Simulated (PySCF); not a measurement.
**Dipole response of Pa⁷⁸⁺ (protactinium, charge +78)**

[Ne] 3s2 3p1, 2P determinant. Computed with PySCF 2.14 in an uncontracted even-tempered set (16 s from 27 bohr⁻², ratio 2.5; 13 p from 35 bohr⁻², ratio 2.5; 4 d from 130 bohr⁻², ratio 2.7; 4 f from 200 bohr⁻², ratio 2.7), with the spin-free X2C one-electron Hamiltonian (Gaussian nucleus). Coupled (time-dependent) response in atomic units; α is the mean over directions.

```csv
method,mean α (bohr³),"α xx, yy, zz",C₆ (like pair),S(−4)
UHF,0.0006652,"0.0007591, 0.0004775, 0.0007591",1.397e-05,4.477e-07
PBE0,0.0006590,"0.0007518, 0.0004735, 0.0007518",1.377e-05,4.407e-07
```

S(−4) is the Cauchy moment in α(ω) = α(0) + S(−4) ω² + …

Spin-orbit coupling is absent.

α(iu) at UHF:

| u (hartree) | α(iu) (bohr³) |
| --- | --- |
| 0 | 0.0006652 |
| 4.00 | 0.0006581 |
| 8.00 | 0.0006378 |
| 16.0 | 0.0005685 |
| 24.0 | 0.0004832 |
| 32.0 | 0.0004016 |
| 40.0 | 0.0003322 |
| 60.0 | 0.0002146 |
| 80.0 | 0.0001500 |
| 120 | 8.977e-05 |
| 200 | 4.966e-05 |

For an ion, C₆ is the dispersion term alone; charge-induced terms of lower order in 1/R come first.

The components differ because the open shell of this determinant is not spherical; for a pure term their mean is the scalar polarisability.

Spin-orbit coupling, absent here, splits the open shell strongly.
